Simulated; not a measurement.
C4H12AlN, SMILES `CC[N]([AlH2])CC` at its PBE0-D4/def2-TZVP geometry, where that method's forces vanish. The species carries charge 0 and has multiplicity 1.

```
atom   x (Å)   y (Å)   z (Å)
  C1  -2.312  -0.306  -0.308
  C2  -0.849  -0.421  -0.675
  N3   0.057  -0.124   0.414
 Al4  -0.328   0.479   2.044
  C5   1.447  -0.385   0.075
  C6   2.045   0.583  -0.935
  H7  -2.934  -0.567  -1.167
  H8  -2.573   0.711  -0.003
  H9  -2.572  -0.978   0.514
 H10  -0.651   0.239  -1.531
 H11  -0.648  -1.443  -1.034
 H12  -1.804   0.827   2.495
 H13   0.926   0.644   3.000
 H14   1.540  -1.412  -0.309
 H15   2.041  -0.344   0.994
 H16   3.096   0.344  -1.113
 H17   1.531   0.543  -1.897
 H18   1.988   1.610  -0.563
```

Q: For each bond, give half the difference of the two atoms' forces along it (eV/Å; positive pushes the atoms apart) under PBE-D4, r2SCAN-D4, B3LYP-D4, ωB97M-V in def2-TZVPP. (Estimate.)

A: the program gave:
```csv
bond,length (Å),PBE-D4,r2SCAN-D4,B3LYP-D4,ωB97M-V
C1–C2,1.513,-0.03,0.08,0.15,0.18
C1–H7,1.092,0.09,-0.04,-0.08,-0.08
C1–H8,1.093,0.11,-0.04,-0.07,-0.08
C2–N3,1.448,0.06,0.15,0.18,0.20
C2–H10,1.099,0.11,-0.06,-0.12,-0.15
C2–H11,1.102,0.12,-0.05,-0.11,-0.14
N3–C5,1.454,0.08,0.18,0.17,0.19
Al4–H12,1.582,-0.03,-0.05,-0.10,-0.12
Al4–H13,1.585,0.00,-0.05,-0.10,-0.11
C5–C6,1.522,0.00,0.09,0.17,0.14
C5–H14,1.101,0.11,-0.06,-0.11,-0.14
C6–H16,1.093,0.09,-0.03,-0.07,-0.07
C6–H17,1.092,0.10,-0.05,-0.07,-0.08
C6–H18,1.093,0.10,-0.03,-0.06,-0.07
```

B3LYP here is the variant with VWN-RPA as its local correlation; programs differ in this.

Wall-clock times of runs on this molecule (18 atoms): PBE-D4/def2-TZVPP single point, 6 s; PBE0-D4/def2-TZVPP single point, 7.5 s; r2SCAN-D4/def2-TZVPP single point, 11 s; B97M-V/def2-TZVPP single point, 21 s; wB97M-V/def2-TZVPP single point, 27 s; PBE0-D4/def2-TZVP relaxation, 3.1 min. They ran on 4 threads of Arm Neoverse V2. The hosts were shared, and the program was a development build.
